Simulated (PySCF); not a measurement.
Theory: PySCF, delta-SCF UKS SCAN, pcX-2 on the ionised atom, pcseg-1 elsewhere, spin-free X2C. Geometries: PBE0-D3(BJ)/def2-SVP; isolated species, one conformer each. Values against the vacuum level.

(1) Order these sites by rising C 1s binding energy.
A. C1 in `[CH3:1][B:2]([CH3:3])[CH2:4][CH2:5][Br:6]`
B. C5 in `[CH3:1][B:2]([CH3:3])[N:4]([CH3:5])[CH3:6]`
C. C2 in `[O:1]=[CH:2][NH:3]/[C:4]([SiH3:5])=[CH:6]/[SiH3:7]`
D. C3 in `[N:1]#[C:2][c:3]1[cH:4][cH:5][cH:6][s:7]1`

Answers

(1) A (290.23 eV), B (291.39 eV), D (292.14 eV), C (293.82 eV).

The highest is bonded to O (double bond), N and H, the lowest to 3 H and B; the range is 3.59 eV.

1 of these hole states is spin-contaminated (⟨S²⟩ 0.98, against 0.75; counted from 0.85) and less certain.

Cost: 4 timed runs behind this (inputs of 10 to 18 atoms) took 51 s to 3.4 min of wall time each, on one thread of Arm Neoverse N1 (where recorded). Some hosts were shared with other jobs.
